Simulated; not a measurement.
The actinium ion Ac+, configuration [Rn] 7s2. All-electron calculation, scalar-relativistic Kohn-Sham, LDA (Slater exchange, Perdew-Zunger correlation), spin-polarised, spherical densities, point nucleus. Program: a radial shooting solver on a logarithmic mesh with Libxc functionals.

X-ray form factor f0, the Fourier transform of the density (f0(0) = 88):

sin(theta)/lambda (1/angstrom),f0 (electrons)
0.05,86.494
0.1,82.880
0.15,78.610
0.2,74.352
0.25,70.254
0.3,66.386
0.4,59.499
0.5,53.632
0.6,48.527
0.8,40.180
1,33.848
1.25,27.728
1.5,22.937
2,16.789

The run behind this needed 0.39 s of wall time on one thread (processor not recorded).
